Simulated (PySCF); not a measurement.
## Correlation energy of At⁻ (astatine, charge -1)

[Rn], closed-shell 1S. Calculation: PySCF 2.14, in aug-cc-pwCVDZ-PP with ECP60MDF; a scalar-relativistic core potential. Frozen: 5s2 5p6 5d10; 8 electrons correlated.

MP2 pair energies summed by pair of shells (mhartree):

```json
{"pair": "6p-6p", "energy": "-79.42", "share (%)": "74.7"}
{"pair": "6s-6p", "energy": "-22.24", "share (%)": "20.9"}
{"pair": "6s-6s", "energy": "-4.62", "share (%)": "4.3"}
```

Total MP2 correlation energy: -106.27 mhartree.

Same-spin part -28.29 and opposite-spin part -77.98 mhartree; SCS-MP2 scales them by 1/3 and 6/5 to -103.01 mhartree.
